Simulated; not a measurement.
`FC(F)=C(F)C(F)(F)F` + H₂O → `OC(F)(F)F` + `FC=C(F)F`  (formal hydrolysis of a C–C bond)

Computed with an electronic-structure code on PBE0-D4/def2-TZVP structures; ΔE is electronic, products minus reactants. CBS: MP2 limit from def2 TZ/QZ plus the TZ coupled-cluster correction, frozen cores. This one scheme is used for every species. Functionals use def2-TZVPP. B3LYP here is the variant with VWN-RPA as its local correlation; programs differ in this. HSE06 is defined as in plane-wave codes. Each species was taken in one conformer, which may not be the lowest.

```json
{"level": "LDA (SPW92)", "ΔE (kJ/mol)": "-21.8", "difference from CCSD(T)/CBS": "-2.6"}
{"level": "PBE-D4", "ΔE (kJ/mol)": "-19.6", "difference from CCSD(T)/CBS": "-0.4"}
{"level": "revPBE-D4", "ΔE (kJ/mol)": "-17.1", "difference from CCSD(T)/CBS": "2.1"}
{"level": "r2SCAN-D4", "ΔE (kJ/mol)": "-23.6", "difference from CCSD(T)/CBS": "-4.4"}
{"level": "B97M-V", "ΔE (kJ/mol)": "-23.4", "difference from CCSD(T)/CBS": "-4.2"}
{"level": "PBE0-D4", "ΔE (kJ/mol)": "-25.1", "difference from CCSD(T)/CBS": "-5.9"}
{"level": "B3LYP-D4", "ΔE (kJ/mol)": "-23.5", "difference from CCSD(T)/CBS": "-4.3"}
{"level": "r2SCANh-D4", "ΔE (kJ/mol)": "-25.5", "difference from CCSD(T)/CBS": "-6.3"}
{"level": "r2SCAN0-D4", "ΔE (kJ/mol)": "-28.1", "difference from CCSD(T)/CBS": "-8.9"}
{"level": "HSE06-D4", "ΔE (kJ/mol)": "-25.3", "difference from CCSD(T)/CBS": "-6.1"}
{"level": "BHLYP-D4", "ΔE (kJ/mol)": "-30.2", "difference from CCSD(T)/CBS": "-11.0"}
{"level": "CAM-B3LYP-D4", "ΔE (kJ/mol)": "-27.2", "difference from CCSD(T)/CBS": "-8.0"}
{"level": "ωB97M-V", "ΔE (kJ/mol)": "-25.0", "difference from CCSD(T)/CBS": "-5.8"}
{"level": "B2PLYP", "ΔE (kJ/mol)": "-26.8", "difference from CCSD(T)/CBS": "-7.6"}
{"level": "PBE-QIDH", "ΔE (kJ/mol)": "-28.0", "difference from CCSD(T)/CBS": "-8.8"}
{"level": "PBE", "ΔE (kJ/mol)": "-23.8", "difference from CCSD(T)/CBS": "-4.6"}
{"level": "revPBE", "ΔE (kJ/mol)": "-26.3", "difference from CCSD(T)/CBS": "-7.1"}
{"level": "BLYP", "ΔE (kJ/mol)": "-26.8", "difference from CCSD(T)/CBS": "-7.6"}
{"level": "r2SCAN", "ΔE (kJ/mol)": "-25.0", "difference from CCSD(T)/CBS": "-5.8"}
{"level": "PBE0", "ΔE (kJ/mol)": "-28.9", "difference from CCSD(T)/CBS": "-9.7"}
{"level": "B3LYP", "ΔE (kJ/mol)": "-30.0", "difference from CCSD(T)/CBS": "-10.8"}
{"level": "r2SCAN0", "ΔE (kJ/mol)": "-29.6", "difference from CCSD(T)/CBS": "-10.4"}
{"level": "HSE06", "ΔE (kJ/mol)": "-28.8", "difference from CCSD(T)/CBS": "-9.6"}
{"level": "CAM-B3LYP", "ΔE (kJ/mol)": "-31.1", "difference from CCSD(T)/CBS": "-11.9"}
{"level": "LC-ωPBE", "ΔE (kJ/mol)": "-30.3", "difference from CCSD(T)/CBS": "-11.1"}
{"level": "RPA@PBE/def2-TZVPP", "ΔE (kJ/mol)": "-21.3", "difference from CCSD(T)/CBS": "-2.1"}
{"level": "HF/def2-SVP", "ΔE (kJ/mol)": "-63.1", "difference from CCSD(T)/CBS": "-43.9"}
{"level": "MP2/def2-SVP", "ΔE (kJ/mol)": "-40.6", "difference from CCSD(T)/CBS": "-21.4"}
{"level": "CCSD/def2-SVP", "ΔE (kJ/mol)": "-44.8", "difference from CCSD(T)/CBS": "-25.6"}
{"level": "CCSD(T)/def2-SVP", "ΔE (kJ/mol)": "-42.4", "difference from CCSD(T)/CBS": "-23.2"}
{"level": "HF/def2-TZVPP", "ΔE (kJ/mol)": "-47.6", "difference from CCSD(T)/CBS": "-28.4"}
{"level": "MP2/def2-TZVPP", "ΔE (kJ/mol)": "-20.4", "difference from CCSD(T)/CBS": "-1.2"}
{"level": "SCS-MP2/def2-TZVPP", "ΔE (kJ/mol)": "-24.0", "difference from CCSD(T)/CBS": "-4.8"}
{"level": "CCSD(T)/def2-TZVPP", "ΔE (kJ/mol)": "-23.5", "difference from CCSD(T)/CBS": "-4.3"}
{"level": "HF/def2-QZVPP", "ΔE (kJ/mol)": "-46.7", "difference from CCSD(T)/CBS": "-27.5"}
{"level": "MP2/def2-QZVPP", "ΔE (kJ/mol)": "-17.6", "difference from CCSD(T)/CBS": "1.6"}
{"level": "SCS-MP2/def2-QZVPP", "ΔE (kJ/mol)": "-21.4", "difference from CCSD(T)/CBS": "-2.2"}
{"level": "HF/CBS(def2)", "ΔE (kJ/mol)": "-46.6", "difference from CCSD(T)/CBS": "-27.4"}
{"level": "MP2/CBS(def2)", "ΔE (kJ/mol)": "-16.1", "difference from CCSD(T)/CBS": "3.1"}
{"level": "CCSD/CBS(def2)", "ΔE (kJ/mol)": "-22.4", "difference from CCSD(T)/CBS": "-3.2"}
{"level": "CCSD(T)/CBS", "ΔE (kJ/mol)": "-19.2", "difference from CCSD(T)/CBS": "0"}
```

Largest T1 diagnostic among the species: 0.013.

In def2-TZVPP, CCSD(T) changes the Hartree–Fock value by +24.2 kJ/mol (the triples alone add +3.2 kJ/mol) and MP2 changes it by +27.2 kJ/mol. From r2SCAN to r2SCAN0 (25 % exact exchange), in def2-TZVPP and without D4, ΔE moves by −4.6 kJ/mol. Leaving LDA and LC-ωPBE aside and taking each functional with its dispersion term where it has one, the values spread over 13.0 kJ/mol, from BHLYP-D4 to revPBE-D4.

CCSD(T)/CBS has its own doubt, a few kJ/mol and more with outer-core shells, so smaller differences from it don't rank the levels.

Wall times of runs on species here (3 to 9 atoms): revPBE-D4/def2-TZVPP single point (4 runs), 0.2 to 5.5 s each on 2 threads, plus one NVIDIA H100 GPU for one of the runs; HSE06-D4/def2-TZVPP single point, 1.6 s on 2 threads; B3LYP-D4/def2-TZVPP single point (4 runs), 0.25 to 3.1 s each on 2 threads, plus one NVIDIA H100 GPU for one of the runs; r2SCANh-D4/def2-TZVPP single point (4 runs), 0.4 to 6 s each on 2 threads, plus one NVIDIA H100 GPU for one of the runs; LC-wPBE/def2-TZVPP single point, 5.5 s on one NVIDIA H100 GPU, with 2 threads; PBE0-D4/def2-TZVP vibrational analysis (4 runs), 0.8 to 74 s each on 2 threads, plus one NVIDIA H100 GPU for one of the runs. The processor was AMD EPYC 7R13 (where recorded). Some hosts and some GPUs were shared with other jobs. The program was a development build.
